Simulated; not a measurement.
Results of a calculation; reference values are marked as such.
The cerium ion Ce3+, 55 electrons, occupied as [Kr] 4d10 4f2 5s2 5p5 (not the ground configuration). Code: a radial shooting solver on a logarithmic mesh with Libxc functionals. Model: scalar-relativistic Kohn-Sham, exchange-only B88, spin-polarised, spherical densities, point nucleus; open shells are filled with parallel spins first (spin-orbit coupling, left out, can overturn this in heavy ions).

Normalised radial functions P(r) = r R(r), r in bohr:

```
   r/bohr * 5s up, o 5s down, + 5p down (the largest magnitude, 0.967, reaches the edge; | marks zero, & curves that meet)
0.0008626                             +&
 0.001329                             +&
 0.002063                             + &
 0.003178                             + &
 0.004895                             +  &
  0.00754                             |+  &
  0.01171                             |+  &
  0.01803                             | +&
  0.02778                             |&  +
  0.04313                         &   |     +
  0.06644                      &      |    +
   0.1023                          &  |+
   0.1576                      +      |     o*
   0.2448                      +      |       &
    0.377                     &       |     +
   0.5807                &            |           +
   0.9017                       +     |           &
    1.389     +                       |                          &
    2.139          +                  |              &
    3.295                       +     |  &
    5.117                            +&
    7.881                             &
```

5s up: eigenvalue -61.818 eV, 4 radial nodes at r = 0.0302, 0.120, 0.316, 0.755 bohr, <r> = 1.52 bohr, 90 % of the charge inside 2.17 bohr. 5s down: eigenvalue -59.686 eV, 4 radial nodes at r = 0.0302, 0.120, 0.316, 0.755 bohr, <r> = 1.53 bohr, 90 % of the charge inside 2.19 bohr. 5p down: eigenvalue -42.488 eV, 3 radial nodes at r = 0.107, 0.318, 0.809 bohr, <r> = 1.76 bohr, 90 % of the charge inside 2.55 bohr.

Cost: the run behind this needed 0.34 s of wall time on one thread (processor not recorded).
